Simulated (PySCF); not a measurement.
Here is a job for PySCF.
```python
from pyscf import gto, scf, dft

mol = gto.Mole()
mol.atom = '''
    Si    1.715170   -0.024072    0.405865
    P    -0.011713   -0.326886   -0.964018
    Si   -1.706049    0.278611    0.344796
    H     2.908773   -0.436114   -0.328380
    H     1.828737    1.383967    0.794126
    H     1.573260   -0.830413    1.620698
    H    -1.800722   -0.602102    1.511672
    H    -2.918381    0.167966   -0.462416
    H    -1.543663    1.656431    0.815313
'''
mol.basis = '6-31g*'
mol.charge = 0
mol.spin = 1
mol.verbose = 3
mol.build()

mf = dft.UKS(mol)
mf.xc = 'wb97x'
mf = mf.density_fit(auxbasis='def2-universal-jkfit')
mf.kernel()
```

Question: What does this run give for the nuclear repulsion energy, number of basis functions, <S^2>?

Answer: 
| Property | Value |
|---|---|
| nuclear repulsion energy | 189.6420 Eh |
| number of basis functions | 66 |
| <S^2> | 0.754 |

Of these values, only <S^2> depends on the state on which the SCF converged, which isn't shown to be the lowest.
